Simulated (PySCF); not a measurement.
[Fe(NCH)6]2+ holds Fe(II), d6, at total charge +2. The structure is a PBE0-D3(BJ)/def2-SVP, IEF-PCM water geometry optimised for multiplicity 5; coordination octahedral, point group Cs, metal–donor distances 2.15 Å.

Method (PySCF 2.14, density fitting): CASSCF(6,5) with orbitals averaged over all microstates of the shell, strongly contracted NEVPT2 on the averaged canonical orbitals; basis x2c-TZVPall on the metal, x2c-SVPall elsewhere; spin-free X2C; IEF-PCM water; spin-orbit coupling by state interaction with the mean-field operator over all roots.

CASSCF energies above the lowest CASSCF root:

| state | CASSCF / cm⁻¹ |
| --- | --- |
| 5A' (from 5T2g) | 0 |
| 5A'' (from 5T2g) | 10 |
| 5A' (from 5T2g) | 18 |
| 5A' (from 5Eg) | 9239 |
| 5A'' (from 5Eg) | 9340 |
| 3A'' (from 3T1g) | 15450 |
| 3A' (from 3T1g) | 15451 |
| 3A'' (from 3T1g) | 15519 |
| 1A' (from 1A1g) | 18425 |
| 3A' (from 3T2g) | 19097 |
| 3A'' (from 3T2g) | 19144 |
| 3A' (from 3T2g) | 19151 |
| 3A'' (from 3T1g) | 22510 |
| 3T1g-like | 22561 |
| 3A' (from 3T2g) | 24998 |
| 3A'' (from 3T2g) | 25018 |
| 3A' (from 3T2g) | 25026 |
| 1A'' (from 1T1g) | 25037 |
| 1A' (from 1T1g) | 25039 |
| 1A'' (from 1T1g) | 25101 |
| 3A'' (from 3T1g) | 26260 |
| 3T1g-like | 26327 |

**Question.** How does dynamic correlation (SC-NEVPT2) move these states?

**Answer.** 
```csv
state,NEVPT2 / cm⁻¹,shift / cm⁻¹
5A' (from 5T2g),0,0
5A'' (from 5T2g),6,-3
5A' (from 5T2g),16,-2
5A' (from 5Eg),11332,+2092
5A'' (from 5Eg),11447,+2107
3A'' (from 3T1g),11483,-3968
3A' (from 3T1g),11484,-3967
3A'' (from 3T1g),11567,-3951
1A' (from 1A1g),12023,-6402
3A' (from 3T2g),16181,-2917
3A'' (from 3T2g),16249,-2894
3A' (from 3T2g),16260,-2892
3A'' (from 3T1g),20922,-1588
3T1g-like,20988,-1573
3A' (from 3T2g),22754,-2244
3A'' (from 3T2g),22772,-2246
3A' (from 3T2g),22784,-2242
1A'' (from 1T1g),21091,-3946
1A' (from 1T1g),21092,-3947
1A'' (from 1T1g),21170,-3931
3A'' (from 3T1g),23733,-2527
3T1g-like,23809,-2519
```

5A'' (from 5T2g) (6 cm⁻¹), 5A' (from 5T2g) (16 cm⁻¹) lie within 300 cm⁻¹ of 5A' (from 5T2g) at NEVPT2 level, inside the method's error: they are parts of one split term, whose order is undecided. NEVPT2 lifts 5A' (from 5Eg) from 9239 to 11332 cm⁻¹; on the d shell alone it tends to overshoot states that fill the eg-type orbitals. Gaps between spin states lean to high spin in this active space.

The PySCF run behind this (19 atoms in its input) took 48 s of wall time on one thread of Arm Neoverse V2, with a peak memory of 1.1 GiB. The host was shared with other jobs.
